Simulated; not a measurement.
The input (input.yaml):

```yaml
crystal:
  periodic: [false, false, false]
  atoms:
    - { symbol: Sn, position_ang: [0.0, 0.0, 0.0] }
    - { symbol: H, position_ang: [0.0, 0.0, 1.99] }
    - { symbol: H, position_ang: [1.6408, 0.0, -0.5794] }
    - { symbol: O, position_ang: [-0.9232, 1.5994, -0.6527] }
    - { symbol: H, position_ang: [-1.881, 1.3686, -0.8751] }
    - { symbol: Cl, position_ang: [-1.1351, -1.9666, -0.8025] }
    - { symbol: Si, position_ang: [0.0, 0.0, 3.75] }
    - { symbol: H, position_ang: [-0.7436, -1.1581, 4.2374] }
    - { symbol: H, position_ang: [1.3747, -0.0649, 4.2374] }
    - { symbol: H, position_ang: [-0.6311, 1.223, 4.2374] }
magnetization:
  spin_polarized: true
  initial_magnetization: 1
basis:
  gaussian: { orbitals: def2-SVP }
hamiltonian:
  xc: b3lyp
relax:
  f_tol: 0.15
  max_steps: 25
  restrain:
    - { distance: [1, 6], at: 2.66, k: 30.0 }
    - { distance: [0, 1], at: 1.74, k: 30.0 }
```

Launched with:

```bash
$ dft run input.yaml --threads 4 --pin off --max-ram 5120MiB --backend cpu --events-out ev --progress --plain --runs-dir out
```

Hardware: 4 threads of Arm Neoverse V1 (shared host).

**Question.** Roughly how long does this run take, and how much memory?

**Answer.** 28 s, with a peak of 0.38 GiB, for 8 ionic steps.
